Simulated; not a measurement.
Ideal-gas functions of FGaH$_{4}$Si, SMILES `F[SiH2][GaH2]` at 298.15 K and 1 bar, from a frequency run at PBE0-D4/def2-TZVP.

Molar mass 120.84 g/mol, point group Cs (symmetry number 1), electronic degeneracy 1, moments of inertia 29.491, 234.578, 258.253 u Å². Harmonic wavenumbers (cm⁻¹, unscaled): 96, 145, 309, 355, 408, 590, 740, 743, 843, 882, 935, 1953, 1969, 2193, 2201.

Use S(trans) = R[1.5 ln M + 2.5 ln T − 1.1517]; rotational temperatures θ = 24.2544 K / I; S(rot) = R[ln(√π/σ · √(T³/θAθBθC)) + 1.5]; for each mode x = 1.438777 ν̃/T, S = R[x/(eˣ − 1) − ln(1 − e⁻ˣ)] and H = RT x/(eˣ − 1); 1 cm⁻¹ = 0.0119627 kJ/mol; R = 8.31446 J/(mol·K).

Problem. By hand: the entropy, in J/(mol·K).

Solution. Translation 168.7. Rotation: θ = 0.8224, 0.1034, 0.0939 K, giving 108.4. Vibration, mode by mode: 14.79, 11.45, 5.72, 4.79, 3.91, 1.95, 1.10, 1.08, 0.73, 0.63, 0.51, 0.01, 0.01, 0.00, 0.00, in all 46.7. Electronic 0.0. Sum 323.8 J/(mol·K).

Problem. By hand: H − E and G − E in kJ/mol, counted from the electronic energy.

Solution. Zero-point energy ½ × 14362 × 0.0119627 = 85.9; thermal vibration 7.9; translation, rotation and pV give 4 RT = 9.9. H − E = 103.7 kJ/mol, and G − E = 103.7 − 298.15 × 323.8/1000 = 7.2 kJ/mol.

Vibration gives 14 % of the entropy, 26.2 J/(mol·K) of it from the modes under 150 cm⁻¹: soft modes count most, and the harmonic formula is weakest for them.

Wall-clock times of runs on this molecule (7 atoms): PBE0-D4/def2-TZVP relaxation, 31 s; PBE0-D4/def2-TZVP vibrational analysis, 40 s. They ran on 2 threads of Intel Xeon 6975P-C. The hosts were shared, and the program was a development build.
